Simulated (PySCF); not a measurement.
Isomers of C5H8F2SSi, mass 166.008 u with the commonest isotopes. Method: PBE0/pcSseg-1 in PySCF (dipole) on a GFN2-xTB geometry, gas phase. One conformer each, none proved a minimum here; rigid rotors.

**Question.** Order these by rotational constant A, largest first.
A. `[F:1][C@@H:2]1[CH2:3][S:4][CH:5]=[CH:6][CH2:7][Si@H:8]1[F:9]` with F1–C2–C3–S4 171°, C2–C3–S4–C5 91°, C3–S4–C5–C6 -74°, C5–C6–C7–Si8 72°
B. `[F:1][C@@H:2]1[CH2:3][C@:4]1([F:5])[C@@H:6]1[CH2:7][SiH2:8][S:9]1` with C3–C4–C6–C7 -174°, F1–C2–C3–C4 -108°, C2–C3–C4–F5 -105°, C4–C6–C7–Si8 -104°, C6–C7–Si8–S9 -12°
C. `[F:1]/[CH:2]=[C:3](/[F:4])[C@@H:5]1[SiH2:6][CH2:7][C@H:8]1[SH:9]` with C2–C3–C5–Si6 55°, C7–C8–S9–H 57°, C3–C5–Si6–C7 -133°, C5–Si6–C7–C8 12°, Si6–C7–C8–S9 -140°, C3–C5–C8–C7 138°
D. `F[C@@H]1C[C@@H]2C[SiH2][C@@]1(F)S2`
E. `[F:1][CH:2]([F:3])[C@H:4]1[CH2:5][C:6](=[S:7])[CH2:8][SiH2:9]1` with F1–C2–C4–C5 -66°, C2–C4–C5–C6 156°, C4–C5–C6–S7 129°, C5–C6–C8–Si9 37°, C6–C8–Si9–C4 -14°
F. `[F:1][SiH:2]([F:3])[C@@H:4]1[CH2:5][CH2:6][C:7](=[S:8])[CH2:9]1` with F1–Si2–C4–C5 -172°, Si2–C4–C5–C6 -164°, C4–C5–C6–C7 32°, C5–C6–C7–S8 168°, C6–C7–C9–C4 -12°
G. `[CH3:1][C:2]#[C:3][CH2:4][Si@@H:5]([SH:6])[CH:7]([F:8])[F:9]` with C3–C4–Si5–S6 178°, C4–Si5–S6–H 140°, C4–Si5–C7–F8 -57°

**Answer.** F (2894 MHz), E (2361 MHz), B (2241 MHz), G (1598 MHz), A (1561 MHz), D (1421 MHz), C (1286 MHz).

**Question.** Order these by out-of-plane moment Σ m c² = (Ia + Ib − Ic)/2, smallest first.
A. `[F:1][C@@H:2]1[CH2:3][C@:4]1([F:5])[C@@H:6]1[CH2:7][SiH2:8][S:9]1` with C3–C4–C6–C7 -174°, F1–C2–C3–C4 -108°, C2–C3–C4–F5 -105°, C4–C6–C7–Si8 -104°, C6–C7–Si8–S9 -12°
B. `[F:1][SiH:2]([F:3])[C@@H:4]1[CH2:5][CH2:6][C:7](=[S:8])[CH2:9]1` with F1–Si2–C4–C5 -172°, Si2–C4–C5–C6 -164°, C4–C5–C6–C7 32°, C5–C6–C7–S8 168°, C6–C7–C9–C4 -12°
C. `[F:1]/[CH:2]=[C:3](/[F:4])[C@@H:5]1[SiH2:6][CH2:7][C@H:8]1[SH:9]` with C2–C3–C5–Si6 55°, C7–C8–S9–H 57°, C3–C5–Si6–C7 -133°, C5–Si6–C7–C8 12°, Si6–C7–C8–S9 -140°, C3–C5–C8–C7 138°
D. `F[C@@H]1C[C@@H]2C[SiH2][C@@]1(F)S2`
E. `[F:1][C@@H:2]1[CH2:3][S:4][CH:5]=[CH:6][CH2:7][Si@H:8]1[F:9]` with F1–C2–C3–S4 171°, C2–C3–S4–C5 91°, C3–S4–C5–C6 -74°, C5–C6–C7–Si8 72°
F. `[F:1][CH:2]([F:3])[C@H:4]1[CH2:5][C:6](=[S:7])[CH2:8][SiH2:9]1` with F1–C2–C4–C5 -66°, C2–C4–C5–C6 156°, C4–C5–C6–S7 129°, C5–C6–C8–Si9 37°, C6–C8–Si9–C4 -14°
G. `[CH3:1][C:2]#[C:3][CH2:4][Si@@H:5]([SH:6])[CH:7]([F:8])[F:9]` with C3–C4–Si5–S6 178°, C4–Si5–S6–H 140°, C4–Si5–C7–F8 -57°

**Answer.** B (18.36 u·Å²), E (43.21 u·Å²), F (61.70 u·Å²), G (62.01 u·Å²), A (105.71 u·Å²), C (130.98 u·Å²), D (167.81 u·Å²).

**Question.** Order these by radius of gyration √(Σ m r²/M), smallest first.
A. `[F:1][CH:2]([F:3])[C@H:4]1[CH2:5][C:6](=[S:7])[CH2:8][SiH2:9]1` with F1–C2–C4–C5 -66°, C2–C4–C5–C6 156°, C4–C5–C6–S7 129°, C5–C6–C8–Si9 37°, C6–C8–Si9–C4 -14°
B. `[CH3:1][C:2]#[C:3][CH2:4][Si@@H:5]([SH:6])[CH:7]([F:8])[F:9]` with C3–C4–Si5–S6 178°, C4–Si5–S6–H 140°, C4–Si5–C7–F8 -57°
C. `[F:1][C@@H:2]1[CH2:3][C@:4]1([F:5])[C@@H:6]1[CH2:7][SiH2:8][S:9]1` with C3–C4–C6–C7 -174°, F1–C2–C3–C4 -108°, C2–C3–C4–F5 -105°, C4–C6–C7–Si8 -104°, C6–C7–Si8–S9 -12°
D. `F[C@@H]1C[C@@H]2C[SiH2][C@@]1(F)S2`
E. `[F:1]/[CH:2]=[C:3](/[F:4])[C@@H:5]1[SiH2:6][CH2:7][C@H:8]1[SH:9]` with C2–C3–C5–Si6 55°, C7–C8–S9–H 57°, C3–C5–Si6–C7 -133°, C5–Si6–C7–C8 12°, Si6–C7–C8–S9 -140°, C3–C5–C8–C7 138°

**Answer.** D (1.871 Å), C (2.177 Å), E (2.224 Å), A (2.363 Å), B (2.568 Å).

| SMILES | point group | Ia (u·Å²) | Ib (u·Å²) | Ic (u·Å²) | κ | μa (D) | μb (D) | μc (D) |
| --- | --- | --- | --- | --- | --- | --- | --- | --- |
| CC#CC[Si@@H](S)C(F)F | C1 | 316.25 | 840.41 | 1032.65 | -0.80 | 2.63 | 0.05 | 0.83 |
| F[SiH](F)[C@@H]1CCC(=S)C1 | C1 | 174.66 | 956.50 | 1094.44 | -0.95 | 0.26 | 1.60 | 0.75 |
| F[C@@H]1C[C@]1(F)[C@@H]1C[SiH2]S1 | C1 | 225.53 | 666.90 | 681.00 | -0.98 | 0.18 | 1.22 | 0.28 |
| F[C@@H]1CSC=CC[Si@H]1F | C1 | 323.69 | 497.46 | 734.74 | -0.25 | 1.64 | 1.51 | 1.19 |
| F/C=C(/F)[C@@H]1[SiH2]C[C@H]1S | C1 | 392.91 | 559.15 | 690.10 | -0.38 | 0.03 | 2.00 | 0.83 |
| FC(F)[C@H]1CC(=S)C[SiH2]1 | C1 | 214.08 | 774.84 | 865.52 | -0.92 | 0.89 | 0.18 | 0.12 |
| F[C@@H]1C[C@@H]2C[SiH2][C@@]1(F)S2 | C1 | 355.56 | 393.44 | 413.38 | -0.38 | 1.70 | 2.28 | 0.21 |

Time and hardware: 7 timed runs behind this (PBE0/pcSseg-1 NMR shielding; inputs of 17 atoms) took 53 to 87 s of wall time each (median 72 s), on one thread of Arm Neoverse N1 or Intel Xeon. The hosts were shared, so the times are rough.
